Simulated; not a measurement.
Reaction (formal exchange of groups at a B–H bond): `ClBCl` + `CC(C)(C)N[Si](F)(F)F` → `F[Si](F)(F)B(Cl)Cl` + tert-butylamine

Computed with an electronic-structure code on PBE0-D4/def2-TZVP structures; ΔE is electronic, products minus reactants. CBS: MP2 limit from def2 TZ/QZ plus the TZ coupled-cluster correction, frozen cores. This one scheme is used for every species. Functionals use def2-TZVPP. Each species was taken in one conformer, which may not be the lowest.

```json
{"species": "`ClBCl`", "RPA@PBE/def2-TZVPP energy (Eh)": "-945.14036"}
{"species": "`CC(C)(C)N[Si](F)(F)F`", "RPA@PBE/def2-TZVPP energy (Eh)": "-802.17669"}
{"species": "`F[Si](F)(F)B(Cl)Cl`", "RPA@PBE/def2-TZVPP energy (Eh)": "-1533.36100"}
{"species": "`CC(C)(C)N`", "RPA@PBE/def2-TZVPP energy (Eh)": "-213.91773"}
```

Work out ΔE.

ΔE = (-1533.36100) + (-213.91773) − (-945.14036) − (-802.17669) = 0.03832 Eh = +24.0 kcal/mol. CCSD(T)/CBS gives +24.9 kcal/mol.

Largest T1 diagnostic among the species: 0.013.

From r2SCAN to r2SCAN0 (25 % exact exchange), in def2-TZVPP and without D4, ΔE moves by +1.5 kcal/mol. Leaving LDA and LC-ωPBE aside and taking each functional with its dispersion term where it has one, the values, not all of them listed here, spread over 6.9 kcal/mol, from revPBE-D4 to BHLYP-D4. LDA lies +3.4 kcal/mol from PBE without D4. In def2-TZVPP, CCSD(T) changes the Hartree–Fock value by −3.3 kcal/mol (the triples alone add −0.6 kcal/mol) and MP2 changes it by −2.2 kcal/mol.

Wall times of runs on species here (4 to 19 atoms): revPBE-D4/def2-TZVPP single point (4 runs), 0.7 to 38 s each on 2 to 5 threads, plus one NVIDIA H100 GPU for one of the runs; PBE0-D4/def2-TZVP vibrational analysis (3 runs), 13 s to 5.1 min each on 2 to 4 threads. The processor was AMD EPYC 7R13 (where recorded). Some hosts and some GPUs were shared, so the times are rough. The program was a development build.
